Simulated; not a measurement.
`C[SiH]1[CH2][AlH]1` + H–F → `F[SiH]1[CH2][AlH]1` + CH₄ at 700 K and 1 bar (ligand exchange at the Si–C bond).

Calculated with an electronic-structure code (gas phase, PBE0-D4/def2-TZVP geometries, no zero-point term in ΔE). CBS: MP2 limit from def2 TZ/QZ plus the TZ coupled-cluster correction, frozen cores. This one scheme is used for every species.

```json
{"species": "`C[SiH]1[CH2][AlH]1`", "CCSD(T)/CBS energy (Eh)": "-611.36309", "H − E (kJ/mol)": "282.7", "S (J/(mol·K))": "461.7"}
{"species": "H–F", "CCSD(T)/CBS energy (Eh)": "-100.39570", "H − E (kJ/mol)": "45.2", "S (J/(mol·K))": "198.5"}
{"species": "`F[SiH]1[CH2][AlH]1`", "CCSD(T)/CBS energy (Eh)": "-671.34781", "H − E (kJ/mol)": "179.7", "S (J/(mol·K))": "417.9"}
{"species": "CH₄", "CCSD(T)/CBS energy (Eh)": "-40.46206", "H − E (kJ/mol)": "145.9", "S (J/(mol·K))": "224.0"}
```

H − E and S are ideal-gas, rigid-rotor, harmonic terms from PBE0-D4/def2-TZVP, for one conformer and one mirror image of each species. 1 Eh = 2625.50 kJ/mol, R = 8.31446 J/(mol·K).

Problem. By hand: ΔE, ΔH, ΔS and ΔG.

Solution. ΔE = (-671.34781) + (-40.46206) − (-611.36309) − (-100.39570) = -0.05108 Eh = -134.1 kJ/mol. Δ(H − E) = 179.7 + 145.9 − 282.7 − 45.2 = -2.3, so ΔH = -136.4 kJ/mol. ΔS = 417.9 + 224.0 − 461.7 − 198.5 = -18.3 J/(mol·K). ΔG = -136.4 − 700 × (-18.3)/1000 = -123.6 kJ/mol.

Problem. By hand: the equilibrium constant, and the temperature at which ΔG would vanish if ΔH and ΔS stayed fixed.

Solution. log₁₀ K = −ΔG/(RT ln 10) = 9.2. ΔG = 0 at ΔH/ΔS = 7454 K, far beyond where these terms or the molecules hold.

ΔH outweighs TΔS. A doubt of 5 kJ/mol in ΔE shifts log₁₀ K by 0.4 here. Other conformers and mirror images would add mixing entropy, several J/(mol·K) or more a flexible species. These are equilibria of isolated gas molecules and say nothing of rates. Largest T1 diagnostic: 0.013 (customary marks: 0.02 for closed shells, 0.045 for open ones).

Wall times of runs on species here (2 to 11 atoms): PBE0-D4/def2-TZVP relaxation (4 runs), 0.76 to 51 s each; PBE0-D4/def2-TZVP vibrational analysis (4 runs), 1.2 s to 2.3 min each. They ran on 2 threads of AMD EPYC 9B14 or Arm Neoverse V2 (where recorded). Some hosts were shared, and the program was a development build.
